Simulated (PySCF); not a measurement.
This PySCF input asks for the NMR shieldings of `C=C(C)COBN`, C₄H₁₀BNO; the geometry comes from PBE0-D3(BJ)/def2-SVP.

```python
import basis_set_exchange as bse
import numpy as np
from pyscf import gto, dft
from pyscf.prop import nmr

atoms = """
C    -1.706389   -1.157390    1.505228
C    -1.228366   -0.223650    0.676885
C    -1.943714    1.054182    0.370874
C     0.082144   -0.422041   -0.032850
O     0.894251    0.714932    0.113651
B     2.150880    0.772110   -0.419297
N     2.729582   -0.279962   -1.148015
H    -1.142818   -2.069555    1.722377
H    -2.678831   -1.043794    1.992282
H    -1.313891    1.912448    0.651588
H    -2.136150    1.147910   -0.711476
H    -2.901486    1.122461    0.904391
H    -0.120366   -0.599964   -1.109836
H     0.585677   -1.324424    0.360287
H     2.774117    1.793263   -0.240394
H     3.664009   -0.206356   -1.523083
H     2.283848   -1.167118   -1.337973
"""
names = dict.fromkeys(["C", "O", "B", "N", "H"], "pcSseg-1")
basis = {el: gto.basis.parse(bse.get_basis(n, elements=[el], fmt="nwchem")) for el, n in names.items()}
mol = gto.M(atom=atoms, basis=basis, charge=0, verbose=0)
mf = dft.RKS(mol, xc="PBE0")
mf.grids.level = 2
mf.grids.alignment = dft.numint.BLKSIZE   # the property module wants whole blocks of grid points
mf.conv_tol = 1e-9
mf.kernel()

calc = nmr.RKS(mf)   # GIAO
C = mf.mo_coeff
Co = C[:, mf.mo_occ > 0]
resp = mf.gen_response(singlet=True, hermi=2)
def vind(x):   # induced exchange potential for any number of trial vectors
    d = np.einsum("pi,xij,qj->xpq", C, 2 * x.reshape(-1, C.shape[1], Co.shape[1]), Co, optimize=True)
    return np.einsum("xpq,pi,qj->xij", resp(d - d.transpose(0, 2, 1)), C, Co, optimize=True).ravel()
mo1, _ = nmr.rhf.solve_mo1(calc, with_cphf=vind)
sigma = calc.kernel(mo1)
for i, s in enumerate(sigma):   # ppm
    w = np.linalg.eigvalsh((s + s.T) / 2)
    print("%2d %-2s iso %8.1f  s11 %8.1f  s22 %8.1f  s33 %8.1f" % (i, mol.atom_pure_symbol(i), w.mean(), *w))
```

**Question.** Give the expected output.

**Answer.** 
```
 0 C  iso     66.4  s11    -36.5  s22     94.1  s33    141.6
 1 C  iso     30.3  s11    -93.5  s22     29.1  s33    155.3
 2 C  iso    162.6  s11    147.8  s22    156.3  s33    183.6
 3 C  iso    115.5  s11     96.8  s22    107.9  s33    141.9
 4 O  iso    213.6  s11     93.2  s22    235.8  s33    311.8
 5 B  iso     75.0  s11     47.9  s22     77.0  s33    100.2
 6 N  iso    187.7  s11    120.4  s22    217.5  s33    225.1
 7 H  iso     26.1  s11     23.2  s22     24.8  s33     30.4
 8 H  iso     26.2  s11     23.5  s22     24.8  s33     30.3
 9 H  iso     28.7  s11     23.8  s22     28.7  s33     33.5
10 H  iso     29.6  s11     26.0  s22     27.9  s33     35.0
11 H  iso     29.5  s11     25.7  s22     28.2  s33     34.7
12 H  iso     27.3  s11     23.7  s22     27.8  s33     30.3
13 H  iso     27.4  s11     22.9  s22     28.0  s33     31.2
14 H  iso     27.0  s11     24.0  s22     27.1  s33     29.9
15 H  iso     28.5  s11     23.7  s22     24.8  s33     37.0
16 H  iso     28.7  s11     22.8  s22     27.3  s33     35.8
```

These numbers come from an equivalent density-fitted implementation of the same equations, which agrees with the script to about 0.01 ppm for H and up to a few tenths of a ppm for heavy atoms, so last digits may differ.

Size and cost of the density-fitted run: 169 basis functions, 28 s wall time on 1 thread of an Intel Xeon Platinum 8259CL, shared host; peak memory 0.79 GiB.
